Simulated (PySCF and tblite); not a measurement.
Results of a calculation; reference values are marked as such.
# Dynamics report: ring inversion

System: C₆H₉B, numbered as in [BH:1]1[CH:2]=[CH:3][CH:4]=[CH:5][CH2:6][CH2:7]1.

Motion: inversion of the 7-membered ring (1–2–3–4–5–6–7). Level: revPBE/pcSseg-1 + D3(BJ) on GFN2-xTB stationary points, with GFN2-xTB thermal terms. Rates follow Eyring's equation with the number of equivalent paths and no tunnelling. Shieldings: GIAO at the same DFT level; methyl-like tops are averaged, other torsions stay as in the two minima; line shapes leave out couplings; of unlike H on one atom, [a] is the less shielded. Programs: tblite and PySCF.

```csv
point,symmetry,E(GFN2) kcal/mol,E(DFT) kcal/mol,ZPE change kcal/mol,lowest mode cm⁻¹,dipole D
start,C1,0.0,0.0,0.00,130,0.95
saddle,C1,7.0,7.2,-0.06,179i,1.16
end,C1,0.0,0.0,0.00,130,0.95
```

- Electronic barrier: 7.2 kcal/mol
- Barrier with zero-point energy: 7.2 kcal/mol
- ΔH‡ (298 K): 6.8 kcal/mol
- ΔS‡ (298 K, symmetry apart): -1.7 cal/(mol K)
- Paths: 2 equivalent paths
- End point: the same structure with atoms interchanged, or its mirror image
- Mean lifetime of the start against this motion at 298 K: 19 ns
- Cost: 79 s on 1 thread of Arm Neoverse V1 (shared host) (rough), peak memory 0.59 GiB, launched as `OMP_NUM_THREADS=1 python ens_run.py task.json out`

```
T/K  ΔG‡ kcal/mol    k s⁻¹
150           7.2      230
200           7.2  1.1×10⁵
250           7.3  4.6×10⁶
298           7.3  5.1×10⁷
350           7.5  3.3×10⁸
400           7.6  1.2×10⁹
500           7.8  7.9×10⁹
```

ΔG and ΔG‡ leave out symmetry numbers and mirror images; rates count paths: 2 out.

Sites that the motion interchanges:

| nucleus | site | ppm | scale |
| --- | --- | --- | --- |
| ¹H | H on C7 [b] | 1.67 | δ against TMS |
| ¹H | H on C7 [a] | 2.48 | δ against TMS |

| nucleus | sites | ¹H MHz | spread Hz | coalescence K | k there s⁻¹ |
| --- | --- | --- | --- | --- | --- |
| ¹H | H on C7 [b] / H on C7 [a] | 80 | 64 | 147 | 143 |
| ¹H | H on C7 [b] / H on C7 [a] | 360 | 289 | 157 | 651 |
| ¹H | H on C7 [b] / H on C7 [a] | 700 | 562 | 161 | 1260 |

Coalescence temperatures outside 150 to 500 K extrapolate the thermal terms and ignore freezing or boiling of a solvent.
